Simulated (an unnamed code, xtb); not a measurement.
**Relaxing a trial structure of C2H4BF+**

The starting geometry of this gas-phase doublet has its atoms placed at random.

```xyz
8

C    -1.4095   -0.1836    0.2682
C    -0.6358    0.9798   -1.7118
B     0.1226    0.9904    0.3710
F     1.6674    0.4388    1.4334
H     0.2958    1.8659   -1.2597
H     0.2896   -0.2207    1.2373
H    -1.2773    1.3643   -0.7728
H     0.3702    0.3617   -0.7932
```

Task: Guess where an optimisation with r2SCAN-D4/def2-SVP ends from this start.

Result: It ends as `C[CH][B+]F`. Contacts that open: B3–H8 (1.35 → 3.34 Å). Contacts that close: C1–C2 (2.42 → 1.48 Å), C1–B3 (1.93 → 1.46 Å), C1–H6 (1.96 → 1.10 Å), C2–H5 (1.36 → 1.10 Å), C2–H8 (1.50 → 1.11 Å), B3–F4 (1.95 → 1.24 Å).

The energy falls by 16.36 eV over 27 steps:

| step | E − E(last) (eV) |
| --- | --- |
| 1 | 16.358 |
| 4 | 8.742 |
| 7 | 4.294 |
| 10 | 2.927 |
| 13 | 1.595 |
| 15 | 0.938 |
| 18 | 0.439 |
| 21 | 0.116 |
| 24 | 0.005 |
| 27 | 0.000 |

Final geometry (Å):

```xyz
8

C    -0.1756    0.3688    0.3058
C    -0.4327    0.7713   -1.0919
B     0.7994    0.9569    1.2243
F     1.6240    1.4479    2.0141
H     0.1828    1.6016   -1.4565
H    -0.7695   -0.4621    0.7241
H    -1.5069    1.0243   -1.1991
H    -0.2986   -0.1122   -1.7484
```

From the same start GFN2-xTB reaches the same bonding as this run.

From so rough a start the end depends on the optimiser's path, so another program may land elsewhere. The end wasn't checked by frequencies. Open shells are spin-unrestricted. Run with the unnamed code, 5.4 min on 1 thread of AMD EPYC (Zen 3), on a shared host.
